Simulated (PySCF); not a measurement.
This PySCF input asks for the NMR shieldings of `FB([C@H]([Si@@H](C#CC)F)C)F`, C5H8BF3Si; the geometry comes from GFN2-xTB.

```python
import basis_set_exchange as bse
import numpy as np
from pyscf import gto, dft
from pyscf.prop import nmr

atoms = """
C     3.443500   -0.280633    0.737095
C     2.240055   -0.050946   -0.022559
C     1.236963    0.134994   -0.666706
Si   -0.328793    0.393129   -1.590699
F    -0.401259   -0.675241   -2.798575
C    -1.831820    0.093329   -0.431360
C    -1.776818    1.077501    0.745107
B    -1.820061   -1.405608   -0.000555
F    -1.172392   -1.846476    1.066830
F    -2.405117   -2.366894   -0.693285
H     4.199981   -0.741471    0.102572
H     3.228742   -0.944542    1.574095
H     3.828586    0.664298    1.119775
H    -0.436148    1.692607   -2.239422
H    -2.725954    0.299155   -1.026959
H    -1.704622    2.103724    0.391264
H    -0.912623    0.869685    1.371524
H    -2.670980    0.989705    1.359642
"""
names = dict.fromkeys(["C", "Si", "F", "B", "H"], "pcSseg-1")
basis = {el: gto.basis.parse(bse.get_basis(n, elements=[el], fmt="nwchem")) for el, n in names.items()}
mol = gto.M(atom=atoms, basis=basis, charge=0, verbose=0)
mf = dft.RKS(mol, xc="PBE0")
mf.grids.level = 2
mf.grids.alignment = dft.numint.BLKSIZE   # the property module wants whole blocks of grid points
mf.conv_tol = 1e-9
mf.kernel()

calc = nmr.RKS(mf)   # GIAO
C = mf.mo_coeff
Co = C[:, mf.mo_occ > 0]
resp = mf.gen_response(singlet=True, hermi=2)
def vind(x):   # induced exchange potential for any number of trial vectors
    d = np.einsum("pi,xij,qj->xpq", C, 2 * x.reshape(-1, C.shape[1], Co.shape[1]), Co, optimize=True)
    return np.einsum("xpq,pi,qj->xij", resp(d - d.transpose(0, 2, 1)), C, Co, optimize=True).ravel()
mo1, _ = nmr.rhf.solve_mo1(calc, with_cphf=vind)
sigma = calc.kernel(mo1)
for i, s in enumerate(sigma):   # ppm
    w = np.linalg.eigvalsh((s + s.T) / 2)
    print("%2d %-2s iso %8.1f  s11 %8.1f  s22 %8.1f  s33 %8.1f" % (i, mol.atom_pure_symbol(i), w.mean(), *w))
```

**Question.** Give the expected output.

**Answer.** 
```
 0 C  iso    181.2  s11    172.5  s22    172.7  s33    198.3
 1 C  iso     69.9  s11    -27.0  s22    -23.9  s33    260.6
 2 C  iso    104.8  s11     20.7  s22     24.0  s33    269.8
 3 Si iso    364.7  s11    322.5  s22    361.7  s33    409.9
 4 F  iso    356.6  s11    337.1  s22    361.5  s33    371.2
 5 C  iso    172.9  s11    160.9  s22    174.4  s33    183.4
 6 C  iso    179.7  s11    170.3  s22    180.0  s33    188.8
 7 B  iso     71.7  s11     41.6  s22     80.7  s33     92.8
 8 F  iso    243.6  s11     60.4  s22    288.8  s33    381.5
 9 F  iso    235.5  s11     59.6  s22    290.5  s33    356.4
10 H  iso     29.5  s11     24.5  s22     27.6  s33     36.6
11 H  iso     29.5  s11     24.2  s22     28.4  s33     36.0
12 H  iso     29.6  s11     24.7  s22     27.8  s33     36.4
13 H  iso     26.6  s11     23.7  s22     24.1  s33     32.0
14 H  iso     30.6  s11     26.1  s22     29.1  s33     36.6
15 H  iso     30.9  s11     26.3  s22     28.5  s33     38.0
16 H  iso     30.4  s11     26.1  s22     29.5  s33     35.6
17 H  iso     30.4  s11     25.4  s22     27.7  s33     38.2
```

These numbers come from an equivalent density-fitted implementation of the same equations, which agrees with the script to about 0.01 ppm for H and up to a few tenths of a ppm for heavy atoms, so last digits may differ.

Size and cost of the density-fitted run: 217 basis functions, 84 s wall time on 1 thread of an Arm Neoverse N1, shared host; peak memory 1 GiB.
